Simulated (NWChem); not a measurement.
|  | SMILES | formula | geometry optimised at |
|---|---|---|---|
| A | [I][ZrH2][I] | ZrH2I2 | PBE0/def2-SVP |
| B | ICI | CH2I2 | PBE0/def2-SVP |
| C | [SH][TiH]([SH])[SH] | TiH4S3 | PBE0/def2-SVP |
| D | S[SiH](S)S | SiH4S3 | PBE0/def2-SVP |

**Question.** Rank by lowest singlet excitation energy, lowest first, as NWChem gives it at CAM-B3LYP/def2-SVPD, TDA; def2 core potentials past Kr. Flexible species stand in one conformer each, which need not be the lowest.

**Answer.** C (3.61 eV), A (4.06 eV), B (4.33 eV), D (6.07 eV)
